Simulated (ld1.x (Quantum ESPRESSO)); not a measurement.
**Pseudopotential generation for calcium: PAW, LDA (PZ), scalar-relativistic.**

ld1.x (Quantum ESPRESSO) 7.5 was run on this input:

```
&input
   title='Ca', zed=20., rel=1, dft='PZ', iswitch=3,
   config='[Ar] 3d0 4s2 4p0',
   nld=3, rlderiv=3.50, eminld=-5.0, emaxld=5.0, deld=0.02
 /
 &inputp
   pseudotype=3, lpaw=.true., tm=.true., lloc=-2, rcloc=2.15,
   nlcc=.true., new_core_ps=.true., rcore=1.95,
   which_augfun='PSQ', rmatch_augfun_nc=.true.,
   file_pseudopw='Ca.UPF', file_wfcaegen='ae.wfc', file_wfcncgen='nc.wfc', file_beta='beta', file_chi='chi', file_wfcusgen='us.wfc'
 /
6
3S  1  0   2.00   0.00  1.85  2.30  0.0
4S  2  0   2.00   0.00  1.85  2.30  0.0
3P  2  1   6.00   0.00  2.15  2.40  0.0
4P  3  1   0.00   0.00  2.15  2.40  0.0
3D  3  2   0.00   0.00  2.65  3.20  0.0
3D  3  2   0.00   0.80  2.65  3.20  0.0
 &test
   configts(1)='3s2 3p6 3d0 4s2 4p0'
 /
```

Command:

```bash
ld1.x < Ca.in > Ca.out
```

Resulting log (shortened: banner, matrices, multipoles, cross overlaps and the repeated all-electron block are left out):

```
Program LD1 v.7.5
     --------------------------- All-electron run ----------------------------

     Ca
     scalar relativistic calculation

     atomic number is 20.00
     dft =PZ   lsd =0 sic =0 latt =0  beta=0.20 tr2=1.0E-14
     Exchange-correlation= PZ
                           (   1   1   0   0   0   0   0)
     mesh =1169 r(mesh) =  99.90979 a.u. xmin = -7.00 dx = 0.01250
     1 Ry =  13.60569312 eV, c = 137.03599908

     n l     nl                  e(Ry)          e(Ha)          e(eV)
     1 0     1S 1( 2.00)      -289.4392      -144.7196     -3938.0213
     2 0     2S 1( 2.00)       -30.3638       -15.1819      -413.1205
     2 1     2P 1( 6.00)       -24.5916       -12.2958      -334.5861
     3 0     3S 1( 2.00)        -3.4414        -1.7207       -46.8227
     3 1     3P 1( 6.00)        -2.0563        -1.0281       -27.9772
     3 2     3D 1( 0.00)        -0.1567        -0.0783        -2.1319
     4 0     4S 1( 2.00)        -0.2844        -0.1422        -3.8688
     4 1     4P 1( 0.00)        -0.1059        -0.0530        -1.4413

     final scf error:  8.2E-15 reached in  23 iterations

     Etot =   -1357.377839 Ry,    -678.688920 Ha,  -18468.066335 eV

     Ekin =    1365.740427 Ry,     682.870214 Ha,   18581.845137 eV
     Encl =   -3227.098471 Ry,   -1613.549235 Ha,  -43906.911472 eV
     Eh   =     572.580625 Ry,     286.290313 Ha,    7790.356278 eV
     Exc  =     -68.600421 Ry,     -34.300211 Ha,    -933.356278 eV

     normalization and overlap integrals

     s(1S/1S) =  1.000000  <r> =   0.0770  <r2> =    0.0080  r(max) =   0.0506
     s(2S/2S) =  1.000000  <r> =   0.3655  <r2> =    0.1583  r(max) =   0.3025
     s(2P/2P) =  1.000000  <r> =   0.3284  <r2> =    0.1335  r(max) =   0.2477
     s(3S/3S) =  1.000000  <r> =   1.1584  <r2> =    1.5516  r(max) =   0.9918
     s(3P/3P) =  1.000000  <r> =   1.2740  <r2> =    1.9199  r(max) =   1.0427
     s(3D/3D) =  1.000000  <r> =   2.3275  <r2> =    7.5803  r(max) =   1.2895
     s(4S/4S) =  1.000000  <r> =   3.9719  <r2> =   18.1334  r(max) =   3.3343
     s(4P/4P) =  1.000000  <r> =   5.3404  <r2> =   33.1686  r(max) =   4.3897

     ------------------------ End of All-electron run ------------------------

     --------------------- Generating PAW atomic setup --------------------

      Generating local potential from pseudized AE potential:
      Matching radius rcloc =   2.1500
      Enforcing V''(0)=0 (lloc=-2)

      Local pseudo, rcloc= 2.126 Estimated cut-off energy=     7.03 Ry

      Computing core charge for nlcc:

       r > 1.97 : true rho core
      Core charge pseudized with two Bessel functions
      Integrated core pseudo-charge :   0.00
      Wfc-us  3S rcutus= 2.292  Estimated cut-off energy=    10.71 Ry
      Wfc-us  4S rcutus= 2.292  Estimated cut-off energy=    22.21 Ry
      Wfc-us  3P rcutus= 2.409  Estimated cut-off energy=    14.79 Ry
      Wfc-us  4P rcutus= 2.409  Estimated cut-off energy=    28.16 Ry
      Wfc-us  3D rcutus= 3.172  Estimated cut-off energy=    11.45 Ry
      Wfc-us  3D rcutus= 3.172  Estimated cut-off energy=    10.11 Ry

     Required augmentation: PSQ   radius:    3.200000

     Q pseudized with Bessel functions
     Expected ecutrho=      75.4553 due to l1=  0   l2=  2

     Estimated PAW energy = -130.022888 Ryd

     ------------------- End of pseudopotential generation -------------------

     Computing logarithmic derivative in   3.48350
     Computing logarithmic derivative in   3.48350
     Computing the partial wave expansion
     R is outside the sphere for l=    0 j= 0.00
     R is outside the sphere for l=    0 j= 0.00
     R is outside the sphere for l=    1 j= 0.00
     R is outside the sphere for l=    1 j= 0.00
     R is outside the sphere for l=    2 j= 0.00
     R is outside the sphere for l=    2 j= 0.00

     ---------------------- Testing the pseudopotential ----------------------

     Ca
     scalar relativistic calculation

     atomic number is 20.00   valence charge is 10.00
     dft = SLA  PZ   NOGX NOGC   lsd =0 sic =0 latt =0  beta=0.20 tr2=1.0E-14
     mesh =1169 r(mesh) =  99.90979 xmin = -7.00 dx = 0.01250

     n l     nl             e AE (Ry)        e PS (Ry)    De AE-PS (Ry)
     1 0     3S   1( 2.00)       -3.44140       -3.44137       -0.00003
     2 1     3P   1( 6.00)       -2.05629       -2.05626       -0.00003
     3 2     3D   1( 0.00)       -0.15669       -0.15668       -0.00001
     2 0     4S   1( 2.00)       -0.28435       -0.28435       -0.00000
     3 1     4P   1( 0.00)       -0.10593       -0.10593       -0.00000

     eps = 6.6E-16  iter =  4

     Etot =   -1357.377839 Ry,    -678.688920 Ha,  -18468.066335 eV
     Etotps =  -130.022885 Ry,     -65.011443 Ha,   -1769.051475 eV

     Ekin =      90.205748 Ry,      45.102874 Ha,    1227.311721 eV
     Encl =    -208.458195 Ry,    -104.229098 Ha,   -2836.218236 eV
     Ehrt =      56.830036 Ry,      28.415018 Ha,     773.212029 eV
     Ecxc =     -68.600473 Ry,     -34.300237 Ha,    -933.356990 eV
     (Ecc =      -0.000086 Ry,      -0.000043 Ha,      -0.001174 eV)

     ---------------------- End of pseudopotential test ----------------------
```

Generation and configuration tests took about 1 s on one core of a shared server CPU.

Transferability test of the new file with ld1.x, input:

```
&input
   title='Ca', zed=20., rel=1, dft='PZ', iswitch=2,
   config='[Ar] 3d0 4s2 4p0'
 /
 &test
   file_pseudo='Ca.UPF', nconf=10,
   configts(1)='3s2 3p6 3d0 4s2 4p0',
   configts(2)='3s2 3p6 3d0 4s1 4p0',
   configts(3)='3s2 3p6 3d0 4s0 4p0',
   configts(4)='3s2 3p6 3d0 4s1.5 4p0',
   configts(5)='3s2 3p5 3d0 4s2 4p0',
   configts(6)='3s2 3p6 3d1 4s1 4p0',
   configts(7)='3s2 3p6 3d0.5 4s1.5 4p0',
   configts(8)='3s2 3p6 3d0 4s0 4p2',
   configts(9)='3s2 3p6 3d0 4s1 4p0', lsdts(9)=1,
   configts(10)='3s2 3p6 3d0 4s1.5 4p0', lsdts(10)=1
 /
```

```bash
ld1.x < Ca.test.in > Ca.test.out
```

Pseudopotential blocks of its output, shortened (energy terms left out):

```
     ---------------------- Testing the pseudopotential ----------------------

     n l     nl             e AE (Ry)        e PS (Ry)    De AE-PS (Ry)
     1 0     3S   1( 2.00)       -3.44140       -3.44137       -0.00003
     2 1     3P   1( 6.00)       -2.05629       -2.05626       -0.00003
     3 2     3D   1( 0.00)       -0.15669       -0.15668       -0.00001
     2 0     4S   1( 2.00)       -0.28435       -0.28435       -0.00000
     3 1     4P   1( 0.00)       -0.10593       -0.10593       -0.00000

     eps = 6.6E-16  iter =  4

     Etot =   -1357.377839 Ry,    -678.688920 Ha,  -18468.066335 eV
     Etotps =  -130.022885 Ry,     -65.011443 Ha,   -1769.051475 eV

     ---------------------- End of pseudopotential test ----------------------

          ---------------------- Testing the pseudopotential ----------------------

     n l     nl             e AE (Ry)        e PS (Ry)    De AE-PS (Ry)
     1 0     3S   1( 2.00)       -3.95384       -3.95359       -0.00025
     2 1     3P   1( 6.00)       -2.56618       -2.56597       -0.00021
     3 2     3D   1( 0.00)       -0.63113       -0.63099       -0.00014
     2 0     4S   1( 1.00)       -0.67432       -0.67429       -0.00003
     3 1     4P   1( 0.00)       -0.44581       -0.44587        0.00006

     eps = 9.0E-15  iter =  8

     Etot =   -1356.902836 Ry,    -678.451418 Ha,  -18461.603590 eV
     Etotps =  -129.547880 Ry,     -64.773940 Ha,   -1762.588701 eV
     dEtot_ae =       0.475003 Ry
     dEtot_ps =       0.475005 Ry,   Delta E=      -0.000002 Ry

     ---------------------- End of pseudopotential test ----------------------

          ---------------------- Testing the pseudopotential ----------------------

     n l     nl             e AE (Ry)        e PS (Ry)    De AE-PS (Ry)
     1 0     3S   1( 2.00)       -4.56192       -4.56186       -0.00006
     2 1     3P   1( 6.00)       -3.16898       -3.16894       -0.00004
     3 2     3D   1( 0.00)       -1.18482       -1.18478       -0.00004
     2 0     4S   1( 0.00)       -1.05876       -1.05892        0.00016
     3 1     4P   1( 0.00)       -0.77134       -0.77154        0.00021

     eps = 1.2E-16  iter =  9

     Etot =   -1356.024518 Ry,    -678.012259 Ha,  -18449.653453 eV
     Etotps =  -128.669525 Ry,     -64.334762 Ha,   -1750.638071 eV
     dEtot_ae =       1.353322 Ry
     dEtot_ps =       1.353360 Ry,   Delta E=      -0.000038 Ry

     ---------------------- End of pseudopotential test ----------------------

          ---------------------- Testing the pseudopotential ----------------------

     n l     nl             e AE (Ry)        e PS (Ry)    De AE-PS (Ry)
     1 0     3S   1( 2.00)       -3.68399       -3.68385       -0.00014
     2 1     3P   1( 6.00)       -2.29787       -2.29775       -0.00012
     3 2     3D   1( 0.00)       -0.38154       -0.38147       -0.00007
     2 0     4S   1( 1.50)       -0.47286       -0.47284       -0.00002
     3 1     4P   1( 0.00)       -0.26858       -0.26860        0.00002

     eps = 4.9E-15  iter =  7

     Etot =   -1357.189200 Ry,    -678.594600 Ha,  -18465.499769 eV
     Etotps =  -129.834243 Ry,     -64.917121 Ha,   -1766.484862 eV
     dEtot_ae =       0.188639 Ry
     dEtot_ps =       0.188643 Ry,   Delta E=      -0.000004 Ry

     ---------------------- End of pseudopotential test ----------------------
```

The test run then stopped with an error in new_paw_hamiltonian: “negative rho”.
